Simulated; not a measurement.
Reactions of C₄H₈O₂, SMILES `C=COCOC`.

Gas-phase electronic energies from the program, PBE0-D4/def2-TZVP geometries. CCSD(T)/CBS is the MP2 limit (def2-TZVPP, def2-QZVPP) plus CCSD(T) − MP2 in def2-TZVPP, frozen cores. This one scheme is used for every species. Functionals use def2-TZVPP. For Se outer-core shells are correlated without core-valence functions, which leaves a few kJ/mol of doubt a bond. Scalar relativity is left out up to krypton. One conformer a species, not always the lowest.

| reaction | CCSD(T)/CBS(def2) (kcal/mol) |
| --- | --- |
| `C=COCOC` + `C=CCS` → `C=CCSC=C` + `COCO` | -7.5 |
| `C=COCOC` + `OC(O)[SeH]` → `COC(O)[SeH]` + `C=COCO` | 0.4 |
| `C=COCOC` + `[OH][AlH2]` → `C=C[O][AlH2]` + `COCO` | ? |
| `C=COCOC` + `N=C(F)Cl` → `C/N=C(/F)Cl` + `C=COCO` | -4.4 |

(1) Fill in the missing values. (An estimate is asked.)

Largest T1 diagnostic: 0.013, for `C=C[O][AlH2]`.

Results:

(1) The program gave: `C=COCOC` + `[OH][AlH2]` → `C=C[O][AlH2]` + `COCO`: +2.5 kcal/mol.

Wall-clock times of runs on species here: PBE0-D4/def2-TZVP vibrational analysis (6 runs), 22 s to 2.9 min each. They ran on 2 to 4 threads of various Arm Neoverse and Intel Xeon processors (where recorded). Some shared hosts; development build.
